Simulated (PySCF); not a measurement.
Isomers of C8H7ClO2, mass 170.013 u with the commonest isotopes. The calculation used PBE0/pcSseg-1 in PySCF (dipole) on a GFN2-xTB geometry, gas phase. One conformer each, none proved a minimum here; rigid rotors.

Question: Order these by rotational constant B, largest first.
A. `[CH3:1][O:2][c:3]1[cH:4][cH:5][cH:6][c:7]([C:8](=[O:9])[Cl:10])[cH:11]1` with C1–O2–C3–C4 0°, C6–C7–C8–O9 0°
B. `[CH3:1][O:2][c:3]1[cH:4][cH:5][c:6]([C:7](=[O:8])[Cl:9])[cH:10][cH:11]1` with C1–O2–C3–C4 180°, C5–C6–C7–O8 180°
C. `[CH3:1][O:2][c:3]1[cH:4][cH:5][cH:6][cH:7][c:8]1[C:9](=[O:10])[Cl:11]` with C1–O2–C3–C4 2°, C7–C8–C9–O10 -179° (o-anisoyl chloride)
D. `[O:1]=[C:2]([Cl:3])[c:4]1[cH:5][c:6]([CH:7]2[CH2:8][CH2:9]2)[cH:10][o:11]1` with O1–C2–C4–C5 2°, C5–C6–C7–C8 147°
E. `[CH2:1]=[C:2]1[CH:3]=[CH:4][C:5](=[O:6])[C:7]([O:8][CH3:9])=[C:10]1[Cl:11]` with C5–C7–O8–C9 0°
F. `[CH3:1][c:2]1[cH:3][cH:4][c:5]([C:6](=[O:7])[OH:8])[c:9]([Cl:10])[cH:11]1` with C4–C5–C6–O7 180°, C5–C6–O8–H 180°
G. `[O:1]=[C:2]([OH:3])[C:4]1=[C:5]([Cl:6])[C@@H:7]2[CH:8]=[CH:9][C@H:10]1[CH2:11]2` with O1–C2–O3–H 0°, O1–C2–C4–C5 178°
H. `[O:1]=[C:2]([Cl:3])[c:4]1[cH:5][cH:6][c:7]([CH:8]2[CH2:9][CH2:10]2)[o:11]1` with O1–C2–C4–C5 0°, C6–C7–C8–C9 147°

Answer: G (1041 MHz), E (959.8 MHz), C (810.7 MHz), F (768.5 MHz), H (647.0 MHz), A (577.1 MHz), B (457.6 MHz), D (442.5 MHz).

Question: Order these by radius of gyration √(Σ m r²/M), smallest first.
A. `[CH3:1][O:2][c:3]1[cH:4][cH:5][cH:6][c:7]([C:8](=[O:9])[Cl:10])[cH:11]1` with C1–O2–C3–C4 0°, C6–C7–C8–O9 0° (3-methoxybenzoyl chloride)
B. `[O:1]=[C:2]([Cl:3])[c:4]1[cH:5][cH:6][c:7]([CH:8]2[CH2:9][CH2:10]2)[o:11]1` with O1–C2–C4–C5 0°, C6–C7–C8–C9 147°
C. `[CH3:1][O:2][c:3]1[cH:4][cH:5][c:6]([C:7](=[O:8])[Cl:9])[cH:10][cH:11]1` with C1–O2–C3–C4 180°, C5–C6–C7–O8 180° (4-methoxybenzoyl chloride)
D. `[CH3:1][O:2][c:3]1[cH:4][cH:5][cH:6][cH:7][c:8]1[C:9](=[O:10])[Cl:11]` with C1–O2–C3–C4 2°, C7–C8–C9–O10 -179° (o-anisoyl chloride)
E. `[CH2:1]=[C:2]1[CH:3]=[CH:4][C:5](=[O:6])[C:7]([O:8][CH3:9])=[C:10]1[Cl:11]` with C5–C7–O8–C9 0°
F. `[O:1]=[C:2]([OH:3])[C:4]1=[C:5]([Cl:6])[C@@H:7]2[CH:8]=[CH:9][C@H:10]1[CH2:11]2` with O1–C2–O3–H 0°, O1–C2–C4–C5 178°

Answer: F (2.197 Å), E (2.311 Å), D (2.409 Å), B (2.489 Å), A (2.602 Å), C (2.738 Å).

Question: Order these by rotational constant C, largest first.
A. `[O:1]=[C:2]([OH:3])[C:4]1=[C:5]([Cl:6])[C@@H:7]2[CH:8]=[CH:9][C@H:10]1[CH2:11]2` with O1–C2–O3–H 0°, O1–C2–C4–C5 178°
B. `[O:1]=[C:2]([Cl:3])[c:4]1[cH:5][cH:6][c:7]([CH:8]2[CH2:9][CH2:10]2)[o:11]1` with O1–C2–C4–C5 0°, C6–C7–C8–C9 147°
C. `[CH3:1][O:2][c:3]1[cH:4][cH:5][c:6]([C:7](=[O:8])[Cl:9])[cH:10][cH:11]1` with C1–O2–C3–C4 180°, C5–C6–C7–O8 180° (4-methoxybenzoyl chloride)
D. `[CH3:1][O:2][c:3]1[cH:4][cH:5][cH:6][c:7]([C:8](=[O:9])[Cl:10])[cH:11]1` with C1–O2–C3–C4 0°, C6–C7–C8–O9 0°
E. `[CH3:1][O:2][c:3]1[cH:4][cH:5][cH:6][cH:7][c:8]1[C:9](=[O:10])[Cl:11]` with C1–O2–C3–C4 2°, C7–C8–C9–O10 -179°
F. `[CH2:1]=[C:2]1[CH:3]=[CH:4][C:5](=[O:6])[C:7]([O:8][CH3:9])=[C:10]1[Cl:11]` with C5–C7–O8–C9 0°

Answer: A (662.5 MHz), F (557.8 MHz), E (513.1 MHz), B (488.8 MHz), D (439.7 MHz), C (397.1 MHz).

| SMILES | point group | Ia (u·Å²) | Ib (u·Å²) | Ic (u·Å²) | κ | μa (D) | μb (D) | μc (D) |
| --- | --- | --- | --- | --- | --- | --- | --- | --- |
| COc1ccc(C(=O)Cl)cc1 | Cs | 171.36 | 1104.39 | 1272.54 | -0.95 | 5.50 | 0.05 | 0.00 |
| COc1ccccc1C(=O)Cl | – | 364.76 | 623.36 | 984.87 | -0.32 | 5.00 | 1.81 | 0.03 |
| Cc1ccc(C(=O)O)c(Cl)c1 | near Cs | 340.20 | 657.60 | 994.68 | -0.47 | 2.93 | 2.27 | 0.03 |
| C=C1C=CC(=O)C(OC)=C1Cl | near Cs | 382.79 | 526.52 | 906.10 | 0.05 | 1.84 | 1.31 | 0.05 |
| O=C(Cl)c1cc(C2CC2)co1 | near Cs | 159.38 | 1142.05 | 1261.91 | -0.97 | 5.30 | 0.81 | 0.02 |
| O=C(Cl)c1ccc(C2CC2)o1 | Cs | 292.23 | 781.10 | 1033.99 | -0.74 | 5.40 | 1.33 | 0.00 |
| COc1cccc(C(=O)Cl)c1 | Cs | 276.80 | 875.70 | 1149.28 | -0.80 | 5.52 | 0.64 | 0.00 |
| O=C(O)C1=C(Cl)[C@@H]2C=C[C@H]1C2 | C1 | 393.78 | 485.35 | 762.78 | 0.22 | 1.55 | 1.04 | 0.17 |

Time and hardware: 8 timed runs behind this (PBE0/pcSseg-1 NMR shielding; inputs of 18 atoms) took 49 s to 2.4 min of wall time each (median 59 s), on one thread of Arm Neoverse V1 or Arm Neoverse V2 (where recorded). Some hosts were shared with other jobs, which can slow a run.
